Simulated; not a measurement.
Species: Es12+. Configuration: [Hg] 5f5 6p2.

Calculated with a radial shooting solver on a logarithmic mesh with Libxc functionals: scalar-relativistic Kohn-Sham, LDA (Slater exchange, Perdew-Wang correlation), spin-polarised, spherical densities, finite nucleus; open shells are filled with parallel spins first (spin-orbit coupling, left out, can overturn this in heavy ions); Fermi nuclear charge, rms radius 5.85 fm (estimated from 0.836 A^(1/3) + 0.57 fm).

Energy parts (Ry):
part                        energy
total                  -67476.5945
kinetic                 81987.0019
electron-nucleus      -171900.5863
Hartree                 23468.2037
exchange-correlation    -1031.2138

Orbitals (lengths in bohr, moments of r in powers of bohr; <r^-3> diverges for s and p1/2; r(max) is where P^2 peaks):
orbital  occ.  eigenvalue (Ry)  <r^-3>      <r^2>      <r>    r(max)
1s up       1        -10223.95       -  0.0002116  0.01221  0.007072
1s down     1        -10223.94       -  0.0002116  0.01221  0.007072
2s up       1        -1980.581       -   0.003129  0.05118   0.04300
2s down     1        -1980.569       -   0.003129  0.05118   0.04300
2p up       3        -1603.424   65270   0.002918  0.04874   0.03757
2p down     3        -1603.410   65270   0.002918  0.04874   0.03757
3s up       1        -523.4610       -    0.02007   0.1323    0.1224
3s down     1        -523.3824       -    0.02007   0.1323    0.1224
3p up       3        -420.5079   16300    0.02220   0.1382    0.1270
3p down     3        -420.4254   16300    0.02220   0.1382    0.1270
3d up       5        -340.8439    1685    0.01861   0.1262    0.1042
3d down     5        -340.7754    1685    0.01861   0.1262    0.1041
4s up       1        -150.4252       -    0.09112   0.2842    0.2713
4s down     1        -150.3623       -    0.09112   0.2842    0.2713
4p up       3        -116.8607    4463     0.1086   0.3093    0.2936
4p down     3        -116.8001    4463     0.1086   0.3093    0.2936
4d up       5        -86.53989   426.8     0.1174   0.3196    0.2960
4d down     5        -86.47339   426.9     0.1173   0.3195    0.2960
4f up       7        -55.69519   98.35     0.1113   0.3095    0.2530
4f down     7        -55.60836   98.39     0.1111   0.3094    0.2531
5s up       1        -46.46084       -     0.3691   0.5749    0.5519
5s down     1        -46.21659       -     0.3677   0.5737    0.5512
5p up       3        -35.57866    1175     0.4702   0.6478    0.6162
5p down     3        -35.28639    1183     0.4679   0.6462    0.6152
5d up       5        -25.02791   97.49     0.6115   0.7359    0.6837
5d down     5        -24.69389   98.42     0.6076   0.7334    0.6820
5f up       5        -14.96053   15.64     0.9330   0.9021    0.7938
5f down     0        -14.58433   15.84     0.9294   0.8996    0.7899
6s up       1        -18.11397       -      1.429    1.136     1.097
6s down     1        -17.71416       -      1.435    1.138     1.096
6p up       2        -14.70896   308.7      1.871    1.299     1.256
6p down     0        -14.33608   303.3      1.895    1.308     1.258

The highest occupied level is 6p up at -200.13 eV. Summed over all electrons, <r^2> = 24.87 bohr^2, which gives a Langevin (diamagnetic) susceptibility term of -19.7 x 10^-6 cm^3/mol. For comparison, the ionisation energy in NIST's Atomic Spectra Database is 231 eV (theoretical). In exact Kohn-Sham theory the highest level is minus the ionisation energy, but local and semilocal functionals leave it too shallow, through self-interaction and a potential that decays too fast; potentials with the right tail come closer.

Time and hardware: the calculation behind this took 0.24 s of wall time on one thread (processor not recorded).
